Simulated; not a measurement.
BrH₃OSSi, SMILES `O[SiH](S)Br`. The species carries charge 0 and has multiplicity 1.

Cartesian coordinates in Å:
```
O 0.844 1.416 0.396
Si -0.152 0.310 -0.265
S -0.853 -0.976 1.277
Br 0.858 -0.919 -1.818
H 1.594 1.099 0.905
H -1.212 1.076 -0.940
H -1.078 -2.006 0.445
```

(1) What are the harmonic wavenumbers in cm⁻¹ at PBE0-D4/def2-TZVP (finite differences of forces, unscaled)? (Best estimate.)

(2) Is this a minimum?

(3) Give the ideal-gas thermochemistry at 298.15 K and 1 bar (rigid rotor, harmonic oscillator; point group C1, symmetry number 1).

Answers

(1) The program gave: 122, 165, 191, 261, 328, 413, 534, 723, 777, 805, 875, 945, 2288, 2720, 3906.

(2) Yes, all 15 modes are real.

(3) Zero-point energy 90.0 kJ/mol; H(298) − E = 109.4 kJ/mol; entropy 345.0 J/(mol·K), of which translation 172.1, rotation 117.8, vibration 55.1; G(298) − E = 6.6 kJ/mol.

Wall-clock times of runs on this molecule (7 atoms): PBE0-D4/def2-TZVP relaxation, 23 s; PBE0-D4/def2-TZVP vibrational analysis, 74 s. They ran on 4 threads of Arm Neoverse V2. The hosts were shared with other jobs. The program was a development build.
